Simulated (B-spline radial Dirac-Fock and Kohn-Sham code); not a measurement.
**Photoemission from At at 1210 eV, detector at θ = 54.7°, φ = 0°**

System: the At atom, 1s2 2s2 2p6 3s2 3p6 3d10 4s2 4p6 4d10 4f14 5s2 5p6 5d10 6s2 6p5. Calculated with a B-spline atomic structure program, using Dirac-Hartree-Slater photoionisation with a Latter tail; cross sections with all multipoles, angular parameters from the dipole term and its interference with E2. Thresholds are tabulated edges, those marked * orbital energies of the model. For linearly polarised light dσ/dΩ = σ/(4π) [1 + β P₂(cos θ) + (δ + γ cos²θ) sin θ cos φ], with θ from the polarisation vector and φ the angle between the beam and the projection of the electron momentum on the plane normal to the polarisation. The dipole factor is 1 + βP₂ and the non-dipole term is the rest of the bracket. Open shells are filled statistically over j.

| subshell | threshold (eV) | σ (kb) | β | γ | δ | dipole factor | non-dipole term | dσ/dΩ (kb/sr) |
| --- | --- | --- | --- | --- | --- | --- | --- | --- |
| 4s | 1042.0 | 34.5 | 1.65 | 0.85 | 0.005 | 1.001 | +0.236 | 3.40 |
| 4p1/2 | 886.0 | 31.0 | 0.70 | 0.31 | 0.117 | 1.001 | +0.180 | 2.92 |
| 4p3/2 | 740.0 | 119 | 0.92 | 0.33 | 0.064 | 1.001 | +0.142 | 10.8 |
| 4d3/2 | 533.0 | 174 | 0.69 | 0.17 | 0.037 | 1.001 | +0.076 | 14.9 |
| 4d5/2 | 507.0 | 265 | 0.93 | 0.15 | 0.027 | 1.001 | +0.062 | 22.4 |
| 4f5/2 | 210.0 | 308 | 0.93 | 0.06 | 0.055 | 1.001 | +0.062 | 26.0 |
| 4f7/2 | 210.0 | 401 | 0.95 | 0.07 | 0.056 | 1.001 | +0.064 | 33.9 |
| 5s | 195.0 | 11.1 | 1.77 | 0.56 | 0.000 | 1.002 | +0.153 | 1.02 |
| 5p1/2 | 148.0 | 10.1 | 1.42 | 0.49 | 0.004 | 1.001 | +0.137 | 0.915 |
| 5p3/2 | 115.0 | 29.5 | 1.36 | 0.30 | 0.004 | 1.001 | +0.085 | 2.55 |
| 5d3/2 | 48.54* | 27.9 | 1.08 | 0.06 | -0.001 | 1.001 | +0.016 | 2.26 |
| 5d5/2 | 44.33* | 40.7 | 1.25 | 0.03 | 0.001 | 1.001 | +0.009 | 3.27 |
| 6s | 22.51* | 1.89 | 1.79 | 0.52 | 0.000 | 1.002 | +0.141 | 0.172 |
| 6p1/2 | 11.51* | 1.05 | 1.48 | 0.46 | -0.002 | 1.001 | +0.123 | 0.0937 |
| 6p3/2 | 8.17* | 2.51 | 1.41 | 0.28 | 0.001 | 1.001 | +0.076 | 0.215 |
